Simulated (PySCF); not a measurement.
**Potential energy of HAt along the bond**

Set-up: PySCF, scalar-relativistic core potentials, basis sets H def2-TZVP, At def2-TZVP with ECP60. Energies in eV from H + At in their ground configurations at the same level. State: ¹Σ⁺ (singlet), closed shell.

All columns are BHandHLYP. A positive dipole means H(−)At(+).

```csv
R (Å),E (eV),μ (D),Mulliken charge on H (basis-dependent),HOMO (eV),LUMO (eV),Mayer bond order,⟨S²⟩
1.463,-2.287,-0.26,0.07,-8.50,0.99,1.00,0.00
1.531,-2.661,-0.22,0.08,-8.48,0.65,0.99,0.00
1.599,-2.870,-0.18,0.09,-8.47,0.31,0.99,0.00
1.650,-2.942,-0.15,0.09,-8.47,0.05,0.99,0.00
1.701,-2.957,-0.13,0.09,-8.46,-0.21,0.99,0.00
1.752,-2.927,-0.10,0.09,-8.46,-0.47,0.99,0.00
1.820,-2.831,-0.08,0.09,-8.45,-0.81,0.99,0.00
1.905,-2.646,-0.05,0.09,-8.45,-1.23,0.99,0.00
2.007,-2.360,-0.02,0.08,-8.46,-1.70,0.99,0.00
2.143,-1.920,0.00,0.08,-8.46,-2.28,0.99,0.00
```

A fit through these points gives, at Re = 1.691 Å, μ = -0.13 D and dμ/dR = 0.461 D/Å; the reduced mass is 1.003 u.

**Question.** How strong is the fundamental in the double-harmonic approximation, I = 42.26·(dμ/dR)²/μred km/mol?

**Answer.** I = 42.26·(0.461)²/1.003 = 8.95 km/mol at BHandHLYP.

These are scalar-relativistic numbers at best; spin–orbit coupling would shift them, the dissociation energy most.
